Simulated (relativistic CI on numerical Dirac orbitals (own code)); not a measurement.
What each ingredient does to the levels of Bk72+

Base calculation: Dirac-Coulomb-Breit CI, KLI orbitals optimised for each configuration, a model potential for QED, unscaled Slater integrals.

CI space (outside the closed core [Ne]): 3s2 3p6 3d7, 3s2 3p5 3d8, 3s2 3p4 3d9, 3s 3p6 3d8, 3p6 3d9, 3s 3p5 3d9, 3s2 3p6 3d6 4s, 3s2 3p6 3d6 4p, 3s2 3p4 3d8 4s, 3s2 3p6 3d6 4d, 3s2 3p5 3d7 4s, 3s2 3p4 3d8 4p, 3s2 3p6 3d6 4f, 3s2 3p4 3d8 4d, 3s2 3p5 3d7 4p, 3s 3p5 3d8 4s, 3s2 3p6 3d5 4s2, 3s2 3p5 3d7 4d, 3s 3p5 3d8 4p, 3s2 3p6 3d5 4s 4p, 3s2 3p5 3d7 4f, 3s 3p6 3d7 4s, 3s2 3p6 3d6 5s, 3s 3p5 3d8 4d, 3s2 3p6 3d5 4s 4d, 3s2 3p5 3d6 4s2, 3s2 3p6 3d6 5p, 3p6 3d8 4s, 3s 3p6 3d7 4p, 3s2 3p6 3d6 5d, 3s2 3p6 3d6 5f, 3p6 3d8 4p, 3s 3p6 3d6 4s2, 3s2 3p5 3d7 5s. Levels of other configurations are missing.

Variants: (1) valence Slater integrals scaled by 0.9; (2) Breit term removed; (3) only the first 3 configurations. Shifts of the energy above 3s2 3p6 3d7 4F_9/2, in eV, for the lowest level and the first level of each name with at least 55 % of one term (blank where a level changes its place among those of its configuration and J or its character, or is not in the variant):

```csv
Level,Base,Δ(1),Δ(2),Δ(3)
3s2 3p6 3d7 4F_9/2,0.000,0.000,0.000,0.000
3s2 3p6 3d7 4F_7/2,245.326,+0.552,+2.975,-0.146
3s2 3p6 3d7 2H_11/2,264.312,-1.804,+7.136,0.000
3s2 3p6 3d7 2F_7/2,276.983,-2.645,+4.127,+0.065
3s2 3p6 3d7 2F_5/2,282.209,-3.138,+2.593,+0.028
3s2 3p6 3d7 2D_3/2,310.378,-5.604,+0.600,-0.152
3s2 3p6 3d7 4F_5/2,499.899,+0.136,+6.289,-0.239
3s2 3p6 3d7 2H_9/2,510.969,-1.325,+10.046,-0.117
3s2 3p5 3d8 4G°_11/2,741.540,+3.218,+7.830,-1.288
3s2 3p5 3d8 2D°_5/2,758.689,+1.763,+5.215,-0.504
3s2 3p5 3d8 4F°_9/2,768.079,+0.618,+7.077,-0.506
3s2 3p5 3d8 2P°_1/2,786.574,-0.882,+4.540,-0.240
3s2 3p5 3d8 2P°_3/2,808.355,-2.848,+2.804,+0.207
3s2 3p5 3d8 4G°_9/2,997.431,+2.056,+11.293,-1.184
```

At this charge energies of transitions that change n are usually good to better than 1 %, and those within a shell (Δn = 0) to a few per cent.

Ionisation energy from the two ground configurations alone: base 9052.25 eV; Breit term removed 9058.99 eV. The NIST ASD value (theoretical) is 9050 eV.

LS names give the leading component of a level, which can be under half, so a name can repeat, a term be missing and a line seem to break the LS rules.

Time and hardware: 4 timed runs behind this took 0.18 to 15 s of wall time each, on one thread (processor not recorded).
